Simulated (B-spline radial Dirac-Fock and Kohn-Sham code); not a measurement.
**EELS cross sections of the Np M5 (3d5/2) edge**

System: neutral neptunium in the configuration [Rn] 5f4 6d1 7s2. Calculated with an atomic code on a B-spline grid, using the first Born approximation with generalised oscillator strengths from a Dirac-Hartree-Slater potential (longitudinal and transverse terms; continuum final states only, so no white lines or fine structure). The edge is taken at 3664.0 eV (tabulated value).

Input of the calculation (task.json; shells as n, l, electrons):

```json
{"items": [{
  "Z": 93,
  "q": 0,
  "cfg": [[1, 0, 2], [2, 0, 2], [2, 1, 6], [3, 0, 2], [3, 1, 6], [3, 2, 10], [4, 0, 2], [4, 1, 6], [4, 2, 10], [4, 3, 14], [5, 0, 2], [5, 1, 6], [5, 2, 10], [5, 3, 4], [6, 0, 2], [6, 1, 6], [6, 2, 1], [7, 0, 2]],
  "A": 237,
  "rrms": 5.7436,
  "do": "eels",
  "beams": [[60, 5], [80, 5], [80, 10], [80, 20], [80, 50], [80, 100], [100, 5], [100, 10], [100, 20], [120, 50], [120, 100], [200, 50], [300, 20], [300, 50]],
  "edges": {"M5": 3664.0}
}]}
```

Command: `python xray2_run.py task.json out`

Edge shape dσ/dE in barn per eV:

| E − edge (eV) | 80 kV, 5 mrad | 80 kV, 20 mrad | 100 kV, 10 mrad |
| --- | --- | --- | --- |
| 1 | 0.00352 | 0.0451 | 0.0167 |
| 3 | 0.00688 | 0.0877 | 0.0327 |
| 6 | 0.0126 | 0.161 | 0.0601 |
| 10 | 0.0193 | 0.245 | 0.0916 |
| 15 | 0.0235 | 0.299 | 0.112 |
| 20 | 0.0249 | 0.317 | 0.118 |
| 30 | 0.0257 | 0.327 | 0.122 |
| 40 | 0.0260 | 0.331 | 0.124 |
| 50 | 0.0257 | 0.328 | 0.123 |
| 65 | 0.0249 | 0.318 | 0.119 |
| 80 | 0.0242 | 0.310 | 0.115 |
| 100 | 0.0234 | 0.301 | 0.112 |
| 125 | 0.0224 | 0.289 | 0.107 |
| 150 | 0.0216 | 0.279 | 0.103 |
| 200 | 0.0200 | 0.260 | 0.0961 |
| 250 | 0.0187 | 0.244 | 0.0897 |
| 300 | 0.0174 | 0.228 | 0.0837 |

For the first setting the maximum lies 40 eV above the edge, a delayed edge: the centrifugal barrier keeps slow electrons of high angular momentum away from the core. The intensity 300 eV above the edge is 67 % of the maximum.
